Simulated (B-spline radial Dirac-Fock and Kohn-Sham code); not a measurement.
## Photoionisation of californium ions at Mg Kα (1253.6 eV)

Model: Dirac-Hartree-Slater photoionisation with all multipoles and Dirac-Fock thresholds. Program: an atomic code on a B-spline grid. Cross sections in kb; a dash marks an empty subshell or a threshold above the photon energy.

```
 ion  configuration  total  4f7/2  5p1/2  5d5/2  5f7/2    6s
  Cf  [Rn] 5f10 7s2   2246    808   10.9   77.5   48.4  3.22
Cf⁵⁺       [Rn] 5f7   2239    809   10.9   79.2   40.9  3.62
Cf⁷⁺       [Rn] 5f5   2229    808   11.0   80.9   32.5  3.96
```

Values without a named source are computed, but for edge energies of neutral atoms, which are taken from tables.
